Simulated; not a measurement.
The numbers below are computed, except where a source is named.
Tl4+, 77 electrons, occupied as [Kr] 4d10 4f14 5s2 5p5 5d9 5f1 (not the ground configuration). Level of theory: scalar-relativistic Kohn-Sham, SCAN, spin-polarised, spherical densities, finite nucleus; open shells are filled with parallel spins first (spin-orbit coupling, left out, can overturn this in heavy ions); meta-GGA in the generalised Kohn-Sham scheme; Fermi nuclear charge, rms radius 5.4759 fm (a radial shooting solver on a logarithmic mesh with Libxc functionals).

Local quantities along the radius. ELF = 1/(1 + alpha^2) is the electron localisation function; alpha = (tau - tau_W)/tau_unif compares the Pauli kinetic energy density with that of the uniform gas (summed over spins). tau is taken from the large components.

r (bohr),ELF,alpha
0.0006182,1.000,0.02059
0.0007197,1.000,0.02105
0.0008379,1.000,0.02165
0.0009754,1.000,0.02241
0.001136,0.999,0.02339
0.001322,0.999,0.02461
0.001551,0.999,0.02625
0.001806,0.999,0.02823
0.002103,0.999,0.03073
0.002448,0.999,0.03394
0.002849,0.999,0.03808
0.003317,0.998,0.04352
0.003862,0.997,0.05077
0.004496,0.996,0.06061
0.005234,0.995,0.07427
0.006093,0.991,0.09371
0.00715,0.985,0.1239
0.008324,0.973,0.1675
0.00969,0.948,0.2344
0.01128,0.897,0.3388
0.01313,0.800,0.5005
0.01529,0.648,0.7376
0.0178,0.479,1.042
0.02072,0.365,1.320
0.02412,0.334,1.413
0.02808,0.387,1.258
0.03269,0.509,0.9822
0.03836,0.649,0.7353
0.04466,0.729,0.6102
0.05199,0.737,0.5967
0.06053,0.665,0.7100
0.07047,0.511,0.9780
0.08203,0.374,1.294
0.0955,0.360,1.332
0.1112,0.482,1.037
0.1294,0.643,0.7446
0.1507,0.715,0.6311
0.1768,0.650,0.7343
0.2058,0.436,1.138
0.2396,0.287,1.578
0.279,0.370,1.306
0.3248,0.590,0.8334
0.3781,0.711,0.6383
0.4402,0.698,0.6574
0.5124,0.566,0.8757
0.5965,0.378,1.282
0.6945,0.309,1.494
0.8085,0.420,1.175
0.9487,0.602,0.8137
1.104,0.659,0.7194
1.286,0.599,0.8176
1.497,0.455,1.095
1.743,0.272,1.635
2.029,0.112,2.816
2.362,0.039,4.949
2.749,0.020,7.028
3.201,0.016,7.922
3.726,0.012,9.007
4.373,0.007,12.02
5.09,0.003,18.99
5.926,0.001,36.79
6.899,0.000,90.03
8.032,0.000,287.8

On this mesh the ELF has minima near r = 0.024, 0.096, 0.24, 0.69 bohr, which separate the shells, and maxima near 0.052 (0.74), 0.15 (0.72), 0.38 (0.71), 1.1 (0.66).

The calculation behind this took 0.37 s on one thread (processor not recorded).
